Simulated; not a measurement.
Reactions of C₇H₈O₂ (`Cc1ccc(O)c(O)c1`).

Program: an electronic-structure code. Geometries: PBE0-D4/def2-TZVP. ΔE: electronic, gas phase. CBS: MP2 limit from def2 TZ/QZ plus the TZ coupled-cluster correction, frozen cores. This one scheme is used for every species, atoms too. For atomizations the MP2-based limit and the directly extrapolated one differ by several kJ/mol either way, and by 10 to 25 for some Ge, Se and Sn compounds, so smaller differences from it don't rank the levels. DFT in def2-TZVPP. No spin–orbit coupling; open shells (•) take unrestricted orbitals. Spin–orbit coupling would lower the free atoms: a little for C, O. def2 core potentials past Kr. For Sn outer-core shells are correlated without core-valence functions, so the limit isn't a true one: a few kJ/mol of doubt a bond, and 10 to 20 or more in all where bonds break to atoms. One conformer a species, not always the lowest.

| reaction | MP2/CBS(def2) (kcal/mol) | ωB97X-V (kcal/mol) | PBE-D4 (kcal/mol) | PBE0-D4 (kcal/mol) |
| --- | --- | --- | --- | --- |
| `Cc1ccc(O)c(O)c1` + H₂O → `Oc1ccc(O)c(O)c1` + CH₄ | 9.2 | 4.4 | 3.7 | 4.8 |
| `Cc1ccc(O)c(O)c1` → 7 C• + 8 H• + 2 O• | 1925.2 | 1872.2 | 1945.0 | 1899.8 |
| `Cc1ccc(O)c(O)c1` + H₂ → `Oc1ccccc1O` + CH₄ | -13.0 | -14.6 | -13.6 | -14.3 |
| `Cc1ccc(O)c(O)c1` + `FC([SiH3])S` → `CSC(F)[SiH3]` + `Oc1ccccc1O` | 2.5 | 2.3 | 2.3 | 2.6 |
| `Cc1ccc(O)c(O)c1` + H₂ → `Cc1cccc(O)c1` + H₂O | -20.0 | -17.7 | -15.9 | -17.7 |
| `Cc1ccc(O)c(O)c1` + H₂ → `Cc1ccc(O)cc1` + H₂O | -19.6 | -16.9 | -15.3 | -17.1 |
| `Cc1ccc(O)c(O)c1` + `C[O][Sn]([CH3])([F])[SH]` → `C[O][Sn]([CH3])([F])[S]C` + `Oc1ccccc1O` | 5.9 | 6.3 | 5.9 | 6.4 |
| `Cc1ccc(O)c(O)c1` → `[CH2]` (triplet) + `Oc1ccccc1O` | 109.6 | 108.4 | 107.7 | 105.6 |

(1) Give the CCSD(T)/CBS values in the same order. (An estimate is asked.)

Largest T1 diagnostic: 0.013, for `C[O][Sn]([CH3])([F])[SH]`.

## Answers

(1) The program gave: 7.6, 1868.0, -14.3, 2.4, -20.2, -19.6, 5.8, 105.9 kcal/mol.

Wall times of runs on species here (2 to 17 atoms): PBE-D4/def2-TZVPP single point (13 runs), 0.1 to 11 s each on 2 to 4 threads, plus one NVIDIA H100 GPU for 7 of the runs; PBE0-D4/def2-TZVP vibrational analysis (10 runs), 0.15 s to 4.4 min each on 2 to 3 threads, plus one NVIDIA H100 GPU for 5 of the runs. They ran on AMD EPYC 7R13 or Arm Neoverse V1 (where recorded). Some hosts and some GPUs were shared with other jobs. The program was a development build.
